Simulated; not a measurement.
Species: Sm61+. Configuration: 1s1 (the NIST ground configuration). All-electron calculation, Dirac Kohn-Sham, PBEsol, spin-unpolarised, spherical densities, point nucleus. Program: a radial shooting solver on a logarithmic mesh with Libxc functionals.

Normalised radial functions P(r) = r R(r) (large component), r in bohr:

| r | 1s1/2 |
|---|---|
| 0.0008095 | 1.0303 |
| 0.001013 | 1.2423 |
| 0.001267 | 1.4932 |
| 0.001585 | 1.7877 |
| 0.001983 | 2.1297 |
| 0.002481 | 2.5214 |
| 0.003104 | 2.9621 |
| 0.003883 | 3.4464 |
| 0.004858 | 3.9614 |
| 0.006078 | 4.4849 |
| 0.007604 | 4.9821 |
| 0.009513 | 5.4047 |
| 0.0119 | 5.6917 |
| 0.01489 | 5.7756 |
| 0.01863 | 5.5950 |
| 0.0233 | 5.1145 |
| 0.02916 | 4.3480 |
| 0.03648 | 3.3758 |
| 0.04563 | 2.3399 |
| 0.05709 | 1.4073 |
| 0.07142 | 0.7087 |
| 0.08936 | 0.2857 |

1s1/2: eigenvalue -54714 eV, 0 radial nodes, <r> = 0.0225 bohr, 90 % of the charge inside 0.0406 bohr.

The run behind this took 0.02 s (wall time) on one thread (processor not recorded).
